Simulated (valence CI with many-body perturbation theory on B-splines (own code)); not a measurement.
**Which ion has this spectrum?**

A relativistic CI+MBPT calculation for an atom or ion with 83 electrons gives these levels (eV):

| J | Parity | E | g |
| --- | --- | --- | --- |
| 3/2 | odd | 0.0000 | 1.63 |
| 3/2 | odd | 1.430 | 1.24 |
| 5/2 | odd | 1.928 | 1.20 |
| 1/2 | odd | 2.685 | 0.67 |
| 1/2 | even | 4.007 | 2.10 |
| 3/2 | odd | 4.140 | 1.26 |
| 1/2 | odd | 5.046 | 0.67 |
| 3/2 | odd | 5.272 | 1.34 |
| 3/2 | even | 5.397 | 0.80 |
| 5/2 | even | 5.506 | 1.21 |
| 3/2 | even | 5.562 | 1.69 |
| 1/2 | even | 5.689 | 1.36 |
| 1/2 | even | 5.798 | 1.91 |
| 5/2 | even | 6.007 | 1.40 |

The energies are calculated, with errors of about 250 cm⁻¹, more in some levels.

(1) Which is it?
A. Po+
B. At2+
C. Bi
D. Rn3+

## Answers

(1) C. Bi, ground level (6s^2 6p1/2^2 6p3/2) J=3/2.

The calculation behind this took 12 min of wall time on one thread of Intel Xeon at 2.3 GHz. The host was shared with other jobs, which can slow a run.
